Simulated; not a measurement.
Es V, 95 electrons, occupied as [Rn] 5f9.

All-electron calculation, scalar-relativistic Kohn-Sham, PBE, spin-polarised, spherical densities, finite nucleus; open shells are filled with parallel spins first (spin-orbit coupling, left out, can overturn this in heavy ions); Fermi nuclear charge, rms radius 5.85 fm (estimated from 0.836 A^(1/3) + 0.57 fm). Program: a radial shooting solver on a logarithmic mesh with Libxc functionals.

Energy parts (Ry):
part                        energy
total                  -67582.9074
kinetic                 82127.9519
electron-nucleus      -173197.7192
Hartree                 24563.8748
exchange-correlation    -1077.0149

Orbitals (lengths in bohr, moments of r in powers of bohr; r(90%) holds 90 % of the orbital's charge):
orbital  occ.  eigenvalue (Ry)  r(90%)   <1/r>       <r^4>      <r>
1s down     1        -10218.89  0.0228   140.8   1.312e-07  0.01220
1s up       1        -10218.89  0.0228   140.8   1.312e-07  0.01220
2s up       1        -1969.487  0.0802   33.25  0.00001729  0.05115
2s down     1        -1969.485  0.0802   33.25  0.00001729  0.05115
2p up       3        -1591.336  0.0799   26.56  0.00001707  0.04873
2p down     3        -1591.334  0.0799   26.56  0.00001707  0.04873
3s up       1        -511.3653   0.195   12.16   0.0006077   0.1322
3s down     1        -511.3106   0.195   12.16   0.0006077   0.1322
3p up       3        -408.1320   0.207   10.31   0.0007703   0.1382
3p down     3        -408.0738   0.207   10.31   0.0007702   0.1382
3d up       5        -328.3735   0.195   9.473   0.0006016   0.1262
3d down     5        -328.3275   0.195   9.474   0.0006014   0.1262
4s up       1        -138.2579   0.406   5.332     0.01182   0.2841
4s down     1        -138.2235   0.406   5.331     0.01183   0.2841
4p up       3        -104.6272   0.446   4.594     0.01709   0.3093
4p down     3        -104.5989   0.446   4.593     0.01708   0.3093
4d up       5        -74.25075   0.472   4.144     0.02104   0.3197
4d down     5        -74.21892   0.471   4.144     0.02101   0.3197
4f up       7        -43.34685   0.476   3.806     0.02164   0.3100
4f down     7        -43.29511   0.476   3.806     0.02158   0.3099
5s up       1        -34.39052   0.814   2.460      0.1944   0.5781
5s down     1        -34.22596   0.812   2.466      0.1930   0.5771
5p up       3        -23.65040   0.929   2.096      0.3275   0.6545
5p down     3        -23.44053   0.927   2.102      0.3253   0.6532
5d up       5        -13.29379    1.09   1.763      0.6229   0.7547
5d down     5        -13.05127    1.09   1.768      0.6217   0.7535
6s up       1         -7.62359    1.76   1.071       4.185    1.242
6s down     1         -7.41894    1.77   1.061       4.327    1.251
6p up       3         -4.95435    2.17  0.8518       9.647    1.520
6p down     3         -4.80973    2.20  0.8391       10.16    1.538
5f up       7         -3.79683    1.63   1.255       3.120    1.044
5f down     2         -3.56134    1.66   1.243       3.425    1.059

The highest occupied level is 5f down at -48.454 eV. The spin density at the nucleus is -17.18 e/bohr^3 (1s 0.05, 2s -3.56, 3s -25.93, 4s 24.49, 5s -85.95, 6s 73.71). The density falls to 0.001 e/bohr^3 at r = 3.19 bohr.

Run time: the calculation behind this took 0.35 s (wall time) on one thread (processor not recorded).
